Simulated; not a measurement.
Values are calculated unless marked as measured or tabulated.
Question: These are the eigenvalues of the occupied orbitals of an atom or ion with whole-number occupations (hartree). Level of theory: scalar-relativistic Kohn-Sham, r2SCAN, spin-unpolarised, spherical densities, finite nucleus; meta-GGA in the generalised Kohn-Sham scheme; Fermi nuclear charge, rms radius of each element as measured or else 0.836 A^(1/3) + 0.57 fm (a radial shooting solver on a logarithmic mesh with Libxc functionals).

orbital  eigenvalue
1s        -7429.580
2s        -1883.661
2p        -1541.544

Which element is it, and in what charge state? The configuration may be excited.

Answer: Z = 111, roentgenium, charge +104: Rg104+ in [He] 2s2 2p3. The list shows which subshells hold electrons but not how many an open one holds; the 1s level, -7429.6 hartree, gives Z - s = 121.9 by -(Z - s)^2/2, which with screening and relativity narrows Z to a few neighbours, and the depths of the outer levels then fix element, charge and occupations together.

Time and hardware: the calculation behind this took 0.04 s (wall time) on one thread (processor not recorded).
